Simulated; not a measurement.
Reactions of `F[SiH2][NH][AlH2]`.

Calculated with an electronic-structure code (gas phase, PBE0-D4/def2-TZVP geometries, no zero-point term in ΔE). CCSD(T)/CBS adds triple-zeta CCSD(T) − MP2 to the extrapolated MP2 energy (def2 sets, frozen cores). This one scheme is used for every species, atoms too. DFT in def2-TZVPP. No spin–orbit coupling; open shells (•) take unrestricted orbitals. Spin–orbit coupling would lower the free atoms: a little for Al, F, Si. Bonds to Br are less sure, by a few kJ/mol each and by 10 to 20 or more in all where they break to atoms, as the def2 sets lack core-valence functions. Scalar relativity is left out up to krypton. Each species was taken in one conformer, which may not be the lowest.

| reaction | r2SCAN-D4 (kJ/mol) | CCSD/CBS(def2) (kJ/mol) | CCSD(T)/CBS(def2) (kJ/mol) |
| --- | --- | --- | --- |
| `F[SiH2][NH][AlH2]` + `N[SiH](O)F` → `O[SiH](F)N[SiH2]F` + `[NH2][AlH2]` | 3 | 3 | 3 |
| `F[SiH2][NH][AlH2]` + silanol → `[AlH2][NH][SiH2]O[SiH3]` + H–F | 32 | 26 | 25 |
| `F[SiH2][NH][AlH2]` + SiH₄ → `[AlH2][NH][SiH2][SiH3]` + H–F | 157 | 161 | 157 |
| `F[SiH2][NH][AlH2]` → Al• + F• + 5 H• + N• + Si• | 2949 | 2942 | 2976 |
| `F[SiH2][NH][AlH2]` + HBr → `[AlH2][NH][SiH2]Br` + H–F | 48 | 45 | 43 |
| `F[SiH2][NH][AlH2]` + `C[SiH2]BN` → `C[SiH2]B[NH][AlH2]` + `N[SiH2]F` | 36 | 34 | 34 |
| `F[SiH2][NH][AlH2]` → `[NH2][AlH2]` + `F[SiH]` | 297 | 281 | 282 |
| `F[SiH2][NH][AlH2]` + H₂ → `[AlH2][NH][SiH3]` + H–F | 141 | 133 | 134 |
| `F[SiH2][NH][AlH2]` + HCl → `[AlH2][NH][SiH2]Cl` + H–F | 44 | 43 | 41 |
| `F[SiH2][NH][AlH2]` + `BO` → `BO[SiH2]F` + `[NH2][AlH2]` | -23 | -26 | -24 |

Largest T1 diagnostic: 0.018, for Al•.

Wall times of runs on species here (2 to 14 atoms): PBE0-D4/def2-TZVPP single point (21 runs), 0.05 to 5.5 s each on 2 to 4 threads, plus one NVIDIA H100 GPU for one of the runs; PBE0-D4/def2-TZVP vibrational analysis (18 runs), 0.15 s to 3.2 min each on 2 to 4 threads. They ran on various AMD EPYC and Arm Neoverse processors (where recorded). Some hosts and some GPUs were shared with other jobs. The program was a development build.
